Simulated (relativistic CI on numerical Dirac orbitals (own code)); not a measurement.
## Electric-dipole lines of Hs XC

Calculated at this level of theory: Dirac-Coulomb-Breit CI, separate exchange-only KLI orbitals for each configuration, a model potential for QED, unscaled Slater integrals (own radial code, finite nucleus).

Configuration list (outside the closed core [Ne]): 3s²3p⁶3d, 3s²3p⁵3d², 3s3p⁶3d², 3s²3p⁶4s, 3s²3p⁶4p, 3s²3p⁶4d, 3s²3p⁵3d4s, 3s²3p⁶4f, 3s²3p⁵3d4p, 3s²3p⁵3d4d, 3s²3p⁵3d4f, 3s²3p⁶5s, 3s3p⁶3d4s, 3s²3p⁶5p, 3s²3p⁶5d, 3s²3p⁶5f, 3s3p⁶3d4p, 3s²3p⁶5g, 3p⁶3d²4p, 3s3p⁶3d4d, 3s3p⁶4s², 3p⁶3d³, 3p⁵3d⁴, 3p⁵3d³4s, 3p⁶3d²4s, 3p⁵3d²4s². Double excitations out of closed p, d and f shells are left out; levels of such configurations are missing from the list, as are those of other unlisted configurations, and high levels can miss mixing partners. These lack a partner that the ground configuration has and come out too high: 3s²3p⁵3d4p, 3s²3p⁵3d4d, 3s²3p⁵3d4f.

| λ vac (nm) | Lower | Upper | A (s⁻¹) | log gf | S velocity/length |
| --- | --- | --- | --- | --- | --- |
| 0.18351 | 3s²3p⁶3d ²D5/2 [6] | 3s²3p⁵3d4d ²F°7/2 [217] | 7.23e+14 | 0.47 | 0.98 |
| 0.18352 | 3s²3p⁶3d ²D3/2 [1] | 3s²3p⁵3d4d ²D°3/2 [134] | 7.17e+14 | 0.16 | 0.97 |
| 0.18353 | 3s²3p⁶3d ²D3/2 [1] | 3s²3p⁵3d4d ²F°5/2 [133] | 8.75e+14 | 0.42 | 0.97 |
| 0.19087 | 3s²3p⁶3d ²D3/2 [1] | 3s²3p⁶4f ²F°5/2 [112] | 1.06e+15 | 0.54 | 1.00 |
| 0.19091 | 3s²3p⁵3d² ⁴D°3/2 [2] | 3s²3p⁵3d4f ⁴F5/2 [170] | 8.28e+14 | 0.43 | 0.98 |
| 0.19097 | 3s²3p⁵3d² ⁴F°5/2 [4] | 3s²3p⁵3d4f ⁴G7/2 [173] | 1.36e+15 | 0.78 | 0.98 |
| 0.19107 | 3s²3p⁵3d² ²G°7/2 [5] | 3s²3p⁵3d4f ²H9/2 [172] | 1.70e+15 | 0.97 | 0.98 |
| 0.19111 | 3s²3p⁵3d² ⁴G°9/2 [9] | 3s²3p⁵3d4f ²H11/2 [249] | 8.27e+14 | 0.74 | 0.98 |
| 0.19112 | 3s²3p⁵3d² ⁴D°1/2 [3] | 3s²3p⁵3d4f ⁴F3/2 [171] | 1.40e+15 | 0.49 | 0.98 |
| 0.19128 | 3s²3p⁵3d² ²G°7/2 [14] | 3s²3p⁵3d4f ²H9/2 [257] | 8.42e+14 | 0.66 | 0.98 |
| 0.19137 | 3s²3p⁵3d² ²G°7/2 [16] | 3s²3p⁵3d4f ⁴G9/2 [262] | 8.60e+14 | 0.67 | 0.98 |
| 0.19138 | 3s²3p⁵3d² ²G°9/2 [18] | 3s²3p⁵3d4f ²H11/2 [264] | 1.14e+15 | 0.87 | 0.98 |
| 0.19140 | 3s²3p⁵3d² ²H°11/2 [12] | 3s²3p⁵3d4f ²I13/2 [252] | 1.18e+15 | 0.96 | 0.98 |
| 0.19189 | 3s²3p⁵3d² ²P°3/2 [7] | 3s²3p⁵3d4f ²D5/2 [175] | 1.01e+15 | 0.53 | 0.99 |
| 0.20206 | 3s²3p⁵3d² ⁴G°11/2 [23] | 3s²3p⁵3d4f ⁴H13/2 [282] | 1.15e+15 | 0.99 | 0.98 |
| 0.20225 | 3s²3p⁵3d² ⁴F°9/2 [25] | 3s²3p⁵3d4f ⁴G11/2 [285] | 1.77e+15 | 1.12 | 0.98 |
| 0.20245 | 3s²3p⁵3d² ⁴G°11/2 [23] | 3s²3p⁵3d4f ⁴H13/2 [275] | 7.23e+14 | 0.79 | 0.98 |
| 0.20250 | 3s²3p⁶3d ²D5/2 [6] | 3s²3p⁶4f ²F°7/2 [117] | 1.07e+15 | 0.72 | 0.99 |
| 0.20273 | 3s²3p⁵3d² ⁴G°9/2 [9] | 3s²3p⁵3d4f ²H11/2 [179] | 9.17e+14 | 0.83 | 0.98 |
| 0.20289 | 3s²3p⁵3d² ⁴F°7/2 [10] | 3s²3p⁵3d4f ⁴F9/2 [180] | 8.38e+14 | 0.71 | 0.98 |
| 0.20297 | 3s²3p⁵3d² ⁴D°5/2 [8] | 3s²3p⁵3d4f ⁴D7/2 [178] | 9.68e+14 | 0.68 | 0.98 |
| 0.20298 | 3s²3p⁵3d² ²F°7/2 [26] | 3s²3p⁵3d4f ²G9/2 [280] | 1.15e+15 | 0.85 | 0.99 |
| 0.20301 | 3s²3p⁵3d² ²D°5/2 [30] | 3s²3p⁵3d4f ²F7/2 [294] | 1.46e+15 | 0.86 | 0.99 |
| 0.20304 | 3s²3p⁵3d² ⁴P°5/2 [13] | 3s²3p⁵3d4f ⁴D7/2 [182] | 7.50e+14 | 0.57 | 0.98 |
| 0.20307 | 3s²3p⁵3d² ²H°11/2 [12] | 3s²3p⁵3d4f ²I13/2 [181] | 9.44e+14 | 0.91 | 0.98 |
| 0.20332 | 3s²3p⁵3d² ²G°7/2 [16] | 3s²3p⁵3d4f ²H9/2 [186] | 8.24e+14 | 0.71 | 0.98 |
| 0.20339 | 3s²3p⁵3d² ²G°9/2 [18] | 3s²3p⁵3d4f ²H11/2 [189] | 8.81e+14 | 0.82 | 0.98 |
| 0.43238 | 3s²3p⁶3d ²D3/2 [1] | 3s²3p⁵3d² ²D°3/2 [34] | 1.71e+14 | 0.28 | 0.93 |
| 0.43471 | 3s²3p⁶3d ²D5/2 [6] | 3s²3p⁵3d² ²F°7/2 [44] | 1.05e+14 | 0.38 | 0.93 |
| 0.44582 | 3s²3p⁵3d² ²G°7/2 [5] | 3s3p⁶3d² ⁴F5/2 [36] | 1.27e+14 | 0.36 | 0.97 |

Terms are leading LS components. Brackets give the number of a level in order of energy, since labels repeat. The list gives strong lines, with weight on those to low levels, among the lowest 400 of 960 levels, so that lines to higher ones, which can be the strongest, are missing. Levels whose partners in the same complex of configurations lie outside the list can be far off, and so can their lines. Rates are taken at the computed energies, electric ones in the length gauge. A velocity-to-length ratio far from 1 marks an uncertain rate.

At this charge energies of transitions that change n are usually good to better than 1 %, and those within a shell (Δn = 0) to a few per cent.

LS names give the leading component of a level, which can be under half, so a name can repeat, a term be missing and a line seem to break the LS rules.

Run time: the calculation behind this needed 1.8 s of wall time on one thread of Arm Neoverse V1. The host was shared with other jobs.
